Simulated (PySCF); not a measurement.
A species of formula CH12OSi4 has this rotational fingerprint, computed with CAM-B3LYP/def2-SVPD in PySCF (dipole) on a GFN2-xTB geometry, gas phase:

- Rotational constants: A = 1828, B = 824.6, C = 702.8 MHz
- Dipole components: |μa| = 1.07 D, |μb| = 1.38 D, |μc| = 0.80 D
- Inertial defect: -170.29 u·Å²
- κ: -0.78

**Question.** Which candidate fits, each taken in the one conformer that was computed?
A. `[CH3:1][Si@H:2]([OH:3])[SiH:4]([SiH3:5])[SiH3:6]` with C1–Si2–O3–H 53°, C1–Si2–Si4–Si5 169°
B. `[SiH3]C(O[SiH3])([SiH3])[SiH3]`
C. `[CH3:1][SiH2:2][Si@H:3]([OH:4])[SiH2:5][SiH3:6]` with C1–Si2–Si3–O4 180°, Si2–Si3–O4–H -67°, Si2–Si3–Si5–Si6 -58°
D. `[OH:1][SiH2:2][SiH2:3][CH2:4][SiH2:5][SiH3:6]` with H–O1–Si2–Si3 62°, O1–Si2–Si3–C4 -71°, Si2–Si3–C4–Si5 55°, Si3–C4–Si5–Si6 56°

**Answer.** D. It is O[SiH2][SiH2]C[SiH2][SiH3], an asymmetric top, point group C1. The candidates at the same level (rigid rotor, commonest isotopes):

```
                        SMILES  A (MHz)  B (MHz)  C (MHz)  μa (D)  μb (D)  μc (D)  Δ (u·Å²)  point group                        rotor
  C[SiH2][Si@H](O)[SiH2][SiH3]     1552    940.0    625.4    0.15    0.48    0.94    -55.24           C1               asymmetric top
[SiH3]OC([SiH3])([SiH3])[SiH3]     1505     1062     1046    0.09    0.00    0.67   -328.94           Cs  near-prolate asymmetric top
 C[Si@H](O)[SiH]([SiH3])[SiH3]     1498    999.4    702.4    1.92    0.13    0.04   -123.43           C1               asymmetric top
    O[SiH2][SiH2]C[SiH2][SiH3]     1828    824.6    702.8    1.07    1.38    0.80   -170.29           C1               asymmetric top
```

`C[SiH2][Si@H](O)[SiH2][SiH3]` has A 15 % too low; `C[Si@H](O)[SiH]([SiH3])[SiH3]` has B 21 % too high; `[SiH3]OC([SiH3])([SiH3])[SiH3]` has C 49 % too high. No structure here is proved a minimum.

Run times: 4 timed runs behind this (TDDFT CAM-B3LYP/def2-SVPD; inputs of 18 atoms) took 65 to 86 s of wall time each, on one thread of Arm Neoverse V1. The hosts were shared with other jobs, which can slow a run.
